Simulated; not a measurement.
Results of a calculation; reference values are marked as such.
All-electron atom: P3+ in [Ne] 3s2 (the NIST ground configuration).

Code: a radial shooting solver on a logarithmic mesh with Libxc functionals. Model: non-relativistic Kohn-Sham, SOGGA, spin-polarised, spherical densities, point nucleus.

Energy parts (eV):
total: -9203.365
kinetic: 9192.425
electron-nucleus: -21482.209
Hartree: 3665.112
exchange-correlation: -578.693

Orbitals (lengths in bohr, moments of r in powers of bohr):
orbital  occ.  eigenvalue (eV)   <1/r>
1s          2        -2113.438   14.55
2s          2        -210.8713   2.810
2p          6        -162.6724   2.713
3s          2         -45.3179  0.8195
3p          0         -35.2045  0.7320
3d          0         -21.6939  0.5463

The highest occupied level is 3s at -45.318 eV. For comparison, the ionisation energy in NIST's Atomic Spectra Database is 51.444 eV (measured). In exact Kohn-Sham theory the highest level is minus the ionisation energy, but local and semilocal functionals leave it too shallow, through self-interaction and a potential that decays too fast; potentials with the right tail come closer. The electron density at the nucleus is 2189 e/bohr^3. Summed over all electrons, <r^2> = 8.847 bohr^2, which gives a Langevin (diamagnetic) susceptibility term of -7.01 x 10^-6 cm^3/mol. The density falls to 0.001 e/bohr^3 at r = 3.08 bohr. Virial ratio -V/T = 2.00119.

The run behind this took 0.16 s of wall time on one thread (processor not recorded).
